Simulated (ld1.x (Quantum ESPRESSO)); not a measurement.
## Logarithmic derivatives: Os, RRKJ

```
Element                 : Os
Generator               : ld1.x (Quantum ESPRESSO) 7.5
Type                    : norm-conserving RRKJ (Kleinman–Bylander form)
Functional              : LDA (PZ)
Relativity              : scalar-relativistic
Frozen core             : [Kr] 4d10 4f14
Valence charge          : 16
Reference configuration : 5s2 5p6 5d6 6s2 6p0
Partial waves           : 5p (bound): rc 1.70 bohr; 5d (bound): rc 2.30 bohr; 5s (bound): rc 1.40 bohr
Local potential         : the s channel
Core correction         : a·sin(br)/r model core inside 1.05 bohr
rho0                    : 0.005
```

Occupied shells without a wave of their own: 6s. They enter only through the test configuration that unscreens the potential, and ld1.x also counts them in the model core charge.

The phase is arctan(r·u′/u) with u = r·R(r), unwrapped; energies in Ry, scanned from -9 to 5 Ry. A pole is an energy at which the radial function vanishes at the test radius. The pseudo phase is shifted by a multiple of π to meet the all-electron one at the reference energy, and phase errors are pseudo minus all-electron; the curves can meet again beyond the range given. Levels narrower than the energy grid can be missing from the lists of poles.

```csv
channel,radius (bohr),reference energy (Ry),"poles, all-electron","poles, pseudo",unbroken range about the reference energy with phases within 0.05 rad,phase error 1 Ry above the reference energy (rad)
s,2.49,-6.75,"-6.72, 2.39","-6.72, 1.69",below -1.4,-0.000
p,2.49,-3.75,"-3.66, 4.28","-3.66, 4.04",below 0.3,-0.001
d,2.49,-0.48,0.13,0.13,below 2.6,+0.002
```

The potential misses its own reference levels by up to 0.9 eV. ld1.x takes every shell without a wave as core, so the model core holds the 6s electrons as well and exchange and correlation see them twice. This cancels in the reference configuration, but the file is broken for other ones, and its errors say nothing about a proper core correction.

Phases in the p channel:

```tsv
E (Ry)	all-electron	pseudo
-9.00	1.429	1.429
-8.76	1.427	1.427
-8.52	1.424	1.424
-8.28	1.422	1.422
-8.04	1.419	1.419
-7.80	1.416	1.416
-7.56	1.413	1.413
-7.32	1.410	1.410
-7.08	1.407	1.407
-6.84	1.403	1.403
-6.60	1.399	1.399
-6.36	1.395	1.395
-6.12	1.390	1.390
-5.88	1.385	1.384
-5.64	1.378	1.378
-5.40	1.371	1.371
-5.16	1.363	1.363
-4.92	1.352	1.352
-4.68	1.337	1.337
-4.44	1.315	1.315
-4.20	1.269	1.269
-3.96	1.081	1.080
-3.72	-1.463	-1.463
-3.48	-1.687	-1.687
-3.24	-1.738	-1.738
-3.00	-1.765	-1.766
-2.76	-1.786	-1.786
-2.52	-1.804	-1.805
-2.28	-1.822	-1.823
-2.04	-1.841	-1.842
-1.80	-1.862	-1.863
-1.56	-1.886	-1.887
-1.32	-1.913	-1.916
-1.08	-1.947	-1.951
-0.84	-1.989	-1.994
-0.60	-2.043	-2.051
-0.36	-2.116	-2.127
-0.12	-2.217	-2.236
0.12	-2.366	-2.399
0.36	-2.595	-2.652
0.60	-2.939	-3.028
0.84	-3.372	-3.477
1.08	-3.767	-3.854
1.32	-4.044	-4.108
1.56	-4.224	-4.271
1.80	-4.345	-4.380
2.04	-4.429	-4.457
2.28	-4.490	-4.515
2.52	-4.538	-4.559
2.76	-4.575	-4.595
3.00	-4.606	-4.624
3.24	-4.632	-4.649
3.48	-4.654	-4.670
3.72	-4.674	-4.690
3.96	-4.691	-4.707
4.20	-4.707	-4.723
4.44	-4.722	-4.739
4.68	-4.736	-4.753
4.92	-4.750	-4.768
```

Time and hardware: the calculation behind this took 2.6 s (wall time) on one thread (processor not recorded).
